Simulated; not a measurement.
Hf3+, 69 electrons, occupied as [Xe] 4f14 5d1.

Method: Dirac Kohn-Sham, PBE, spin-unpolarised, spherical densities, point nucleus; open shells fill j = l - 1/2 first; computed with a radial shooting solver on a logarithmic mesh with Libxc functionals.

Energy parts (hartree):
| part | energy |
|---|---|
| total | -15096.0852 |
| kinetic | 16890.4048 |
| electron-nucleus | -37531.4494 |
| Hartree | 5853.9607 |
| exchange-correlation | -309.0013 |

Orbitals (lengths in bohr, moments of r in powers of bohr):
orbital,occ.,eigenvalue (hartree),<r>,<1/r>,<r^2>,<r^4>,small-component weight
1s1/2,2,-2397.106,0.01898,83.85,0.0004949,6.619e-07,7.34e-02
2s1/2,2,-410.5092,0.07976,20.32,0.007581,0.0001002,1.65e-02
2p1/2,2,-392.0734,0.06612,20.28,0.005432,0.00006068,1.66e-02
2p3/2,4,-348.2695,0.07385,17.23,0.006639,0.00008643,1.51e-02
3s1/2,2,-94.29987,0.2081,7.454,0.04967,0.003730,5.41e-03
3p1/2,2,-86.13547,0.1981,7.367,0.04570,0.003311,5.35e-03
3p3/2,4,-76.74781,0.2124,6.581,0.05237,0.004305,4.92e-03
3d3/2,4,-62.94648,0.1863,6.472,0.04080,0.002954,4.80e-03
3d5/2,6,-60.89929,0.1908,6.284,0.04263,0.003201,4.68e-03
4s1/2,2,-19.79503,0.4681,3.124,0.2477,0.08930,1.76e-03
4p1/2,2,-16.45132,0.4746,3.013,0.2567,0.09864,1.68e-03
4p3/2,4,-14.30371,0.5075,2.739,0.2932,0.1288,1.51e-03
4d3/2,4,-8.81327,0.5286,2.519,0.3245,0.1714,1.32e-03
4d5/2,6,-8.42007,0.5401,2.453,0.3386,0.1868,1.27e-03
5s1/2,2,-3.45320,1.131,1.185,1.439,3.057,3.73e-04
5p1/2,2,-2.50148,1.254,1.056,1.780,4.852,3.02e-04
5p3/2,4,-2.20938,1.354,0.9633,2.077,6.618,2.61e-04
4f5/2,6,-1.65059,0.6673,1.937,0.5725,0.8492,8.46e-04
4f7/2,8,-1.58635,0.6794,1.906,0.5951,0.9274,8.25e-04
5d3/2,1,-1.00868,1.915,0.6682,4.253,30.58,1.27e-04
5d5/2,0,-0.98319,1.962,0.6505,4.460,33.51,1.21e-04
6s1/2,0,-0.95168,2.784,0.4588,8.637,106.2,7.06e-05
6p1/2,0,-0.73952,3.220,0.3956,11.56,191.0,5.47e-05
6p3/2,0,-0.69495,3.403,0.3736,12.91,236.4,5.05e-05

The highest occupied level is 5d3/2 at -27.447 eV. For comparison, the ionisation energy in NIST's Atomic Spectra Database is 33.37 eV (semi-empirical). In exact Kohn-Sham theory the highest level is minus the ionisation energy, but local and semilocal functionals leave it too shallow, through self-interaction and a potential that decays too fast; potentials with the right tail come closer.

Run on one thread of a shared host, so times are rough (Arm Neoverse N1): 0.26 s of CPU time, 0.26 s wall, 15 iterations on 2546 mesh points.

Beside tabulated values, note that spin-unpolarised runs miss the spin-polarisation part of the exchange energy of open shells.
